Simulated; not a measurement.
Reactions of AlClH4OSSi, SMILES `[SiH3][O][Al]([SH])[Cl]`.

Computed with an electronic-structure code on PBE0-D4/def2-TZVP structures; ΔE is electronic, products minus reactants. CCSD(T)/CBS adds triple-zeta CCSD(T) − MP2 to the extrapolated MP2 energy (def2 sets, frozen cores). This one scheme is used for every species. One conformer a species, not always the lowest.

```json
{"reaction": "`[SiH3][O][Al]([SH])[Cl]` + `COB(N)O` → `COB(N)O[SiH3]` + `[OH][Al]([SH])[Cl]`", "CCSD(T)/CBS(def2) (kJ/mol)": "19"}
{"reaction": "`[SiH3][O][Al]([SH])[Cl]` + H₂O → `[OH][Al]([SH])[Cl]` + `O[SiH3]`", "CCSD(T)/CBS(def2) (kJ/mol)": "26"}
{"reaction": "`[SiH3][O][Al]([SH])[Cl]` + `CO[SiH](O)Cl` → `[SH][Al]([Cl])[Cl]` + `CO[SiH](O)O[SiH3]`", "CCSD(T)/CBS(def2) (kJ/mol)": "-24"}
{"reaction": "`[SiH3][O][Al]([SH])[Cl]` + `CO[SiH](C)N` → `[CH3][Al]([SH])[Cl]` + `CO[SiH](N)O[SiH3]`", "CCSD(T)/CBS(def2) (kJ/mol)": "?"}
{"reaction": "`[SiH3][O][Al]([SH])[Cl]` + `[AlH2][SH]` → `[AlH2][S][SiH3]` + `[OH][Al]([SH])[Cl]`", "CCSD(T)/CBS(def2) (kJ/mol)": "46"}
{"reaction": "`[SiH3][O][Al]([SH])[Cl]` + H₂S → `[SH][Al]([SH])[Cl]` + `O[SiH3]`", "CCSD(T)/CBS(def2) (kJ/mol)": "47"}
{"reaction": "`[SiH3][O][Al]([SH])[Cl]` + `[NH2][Al]([Cl])[Cl]` → `[NH2][Al]([SH])[O][SiH3]` + `[Cl][Al]([Cl])[Cl]`", "CCSD(T)/CBS(def2) (kJ/mol)": "?"}
```

(1) Fill in the missing values. (Estimate.)

Largest T1 diagnostic: 0.011, for `COB(N)O[SiH3]`.

## Answers

(1) The calculation gave: `[SiH3][O][Al]([SH])[Cl]` + `CO[SiH](C)N` → `[CH3][Al]([SH])[Cl]` + `CO[SiH](N)O[SiH3]`: +16.8 kJ/mol; `[SiH3][O][Al]([SH])[Cl]` + `[NH2][Al]([Cl])[Cl]` → `[NH2][Al]([SH])[O][SiH3]` + `[Cl][Al]([Cl])[Cl]`: +12.6 kJ/mol.

Wall-clock times of runs on species here (3 to 15 atoms): PBE0-D4/def2-TZVP relaxation (19 runs), 0.6 s to 2.2 min each on 2 to 4 threads, plus one NVIDIA H100 GPU for 5 of the runs; PBE0-D4/def2-TZVP vibrational analysis (14 runs), 0.8 s to 2.3 min each on 2 to 4 threads. They ran on various AMD EPYC, Arm Neoverse and Intel Xeon processors (where recorded). Some hosts and some GPUs were shared, and the program was a development build.
